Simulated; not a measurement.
At3+, configuration [Hg] 6p2.

All-electron calculation, Dirac Kohn-Sham, LDA (Slater exchange, Perdew-Wang correlation), spin-unpolarised, spherical densities, point nucleus; open shells fill j = l - 1/2 first. Program: a radial shooting solver on a logarithmic mesh with Libxc functionals.

Energy parts (Ry):
total: -45827.2985
kinetic: 54115.4678
electron-nucleus: -116475.0222
Hartree: 17337.5305
exchange-correlation: -805.2745

Orbitals (lengths in bohr, moments of r in powers of bohr; <r^-3> diverges for s and p1/2; r(max) is where P^2 peaks; r(90%) holds 90 % of the orbital's charge):
| orbital | occ. | eigenvalue (Ry) | <r> | <r^-3> | r(max) | r(90%) | small-component weight |
|---|---|---|---|---|---|---|---|
| 1s1/2 | 2 | -7034.882 | 0.01529 | - | 0.009296 | 0.0281 | 1.06e-01 |
| 2s1/2 | 2 | -1275.995 | 0.06359 | - | 0.05456 | 0.100 | 2.46e-02 |
| 2p1/2 | 2 | -1227.304 | 0.05197 | - | 0.03965 | 0.0872 | 2.47e-02 |
| 2p3/2 | 4 | -1036.350 | 0.06127 | 26550 | 0.04772 | 0.0995 | 2.15e-02 |
| 3s1/2 | 2 | -312.8768 | 0.1654 | - | 0.1536 | 0.244 | 8.34e-03 |
| 3p1/2 | 2 | -290.8179 | 0.1560 | - | 0.1428 | 0.235 | 8.29e-03 |
| 3p3/2 | 4 | -247.7776 | 0.1729 | 6362 | 0.1591 | 0.259 | 7.35e-03 |
| 3d3/2 | 4 | -211.8251 | 0.1498 | 1123 | 0.1230 | 0.233 | 7.24e-03 |
| 3d5/2 | 6 | -202.7706 | 0.1549 | 901.1 | 0.1274 | 0.240 | 7.00e-03 |
| 4s1/2 | 2 | -75.26763 | 0.3633 | - | 0.3440 | 0.521 | 2.92e-03 |
| 4p1/2 | 2 | -65.59925 | 0.3634 | - | 0.3409 | 0.528 | 2.83e-03 |
| 4p3/2 | 4 | -54.83096 | 0.3986 | 1600 | 0.3735 | 0.577 | 2.46e-03 |
| 4d3/2 | 4 | -39.15121 | 0.4002 | 259.2 | 0.3632 | 0.595 | 2.26e-03 |
| 4d5/2 | 6 | -37.14353 | 0.4113 | 202.9 | 0.3730 | 0.611 | 2.17e-03 |
| 4f5/2 | 6 | -16.68669 | 0.4149 | 46.56 | 0.3249 | 0.653 | 1.81e-03 |
| 4f7/2 | 8 | -16.20894 | 0.4208 | 43.97 | 0.3293 | 0.662 | 1.78e-03 |
| 5s1/2 | 2 | -15.81988 | 0.7884 | - | 0.7362 | 1.12 | 8.42e-04 |
| 5p1/2 | 2 | -12.35430 | 0.8335 | - | 0.7664 | 1.20 | 7.53e-04 |
| 5p3/2 | 4 | -10.13956 | 0.9197 | 325.5 | 0.8415 | 1.32 | 6.34e-04 |
| 5d3/2 | 4 | -5.21253 | 1.096 | 38.60 | 0.9493 | 1.63 | 4.47e-04 |
| 5d5/2 | 6 | -4.92011 | 1.132 | 29.59 | 0.9775 | 1.68 | 4.21e-04 |
| 6s1/2 | 2 | -3.44278 | 1.854 | - | 1.680 | 2.64 | 1.71e-04 |
| 6p1/2 | 2 | -2.58243 | 2.109 | - | 1.884 | 3.03 | 1.31e-04 |
| 6p3/2 | 0 | -2.27305 | 2.325 | 45.50 | 2.088 | 3.33 | 1.09e-04 |
| 6d3/2 | 0 | -1.28068 | 3.190 | 4.047 | 2.837 | 4.61 | 6.06e-05 |
| 7s1/2 | 0 | -1.26482 | 3.930 | - | 3.738 | 5.51 | 4.85e-05 |
| 6d5/2 | 0 | -1.24962 | 3.264 | 3.212 | 2.911 | 4.71 | 5.88e-05 |
| 7p1/2 | 0 | -1.00911 | 4.510 | - | 4.296 | 6.36 | 3.89e-05 |
| 5f5/2 | 0 | -0.95468 | 2.799 | 0.8841 | 2.202 | 4.50 | 6.90e-05 |
| 5f7/2 | 0 | -0.94660 | 2.839 | 0.8159 | 2.248 | 4.55 | 6.64e-05 |
| 7p3/2 | 0 | -0.92782 | 4.861 | 12.33 | 4.658 | 6.84 | 3.45e-05 |

The highest occupied level is 6p1/2 at -35.136 eV. For comparison, the ionisation energy in NIST's Atomic Spectra Database is 39.650 eV (semi-empirical). In exact Kohn-Sham theory the highest level is minus the ionisation energy, but local and semilocal functionals leave it too shallow, through self-interaction and a potential that decays too fast; potentials with the right tail come closer.

Beside tabulated values, note that spin-unpolarised runs miss the spin-polarisation part of the exchange energy of open shells.

Run time: the run behind this took 0.29 s of wall time on one thread (processor not recorded).
